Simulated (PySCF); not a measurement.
Zero-point energy (kcal/mol) of eight silicon and germanium compounds: PBE-D3(BJ) beside B3LYP-D3(BJ), computed with PySCF for isolated molecules in the bases named; differences from unrounded values. The eight are the first of their class met in an unordered collection, after screening for sound electronic states; none was chosen by its value. Each level has its own optimised geometry.

| molecule | basis | B3LYP-D3(BJ) | PBE-D3(BJ) | difference |
|---|---|---|---|---|
| C₃H₅FOSi, SMILES [Si@H]1(OCC=C1)F | def2-SVP | 48.60 | 47.13 | -1.47 |
| C3H9FSi2, SMILES F/C=C(/[SiH3])C[SiH3] | def2-SVP | 64.61 | 62.63 | -1.99 |
| BrH5N2Si, SMILES N[SiH](N)Br | def2-SVP | 39.10 | 38.17 | -0.93 |
| C₃H₁₀ClNSi, SMILES [SiH2](Cl)[C@H](C)NC | def2-SVP | 81.14 | 78.84 | -2.30 |
| FH₃O₂SeSi, SMILES [SeH][Si](F)(O)O | def2-SVP | 24.98 | 24.31 | -0.67 |
| CH5ClFNOSi, SMILES CO[Si](N)(F)Cl | def2-SVP | 46.23 | 45.03 | -1.20 |
| Si(Me)2(OH)2 (C2H8O2Si), SMILES [Si](C)(O)(C)O | def2-SVP | 63.38 | 61.89 | -1.49 |
| GeHFBr2, SMILES [F][GeH]([Br])[Br] | def2-SVP | 7.69 | 7.44 | -0.25 |

PBE-D3(BJ) lies below B3LYP-D3(BJ) in 8 and above it in 0 of the eight; the mean signed difference is -1.29 and the largest -2.30 kcal/mol.
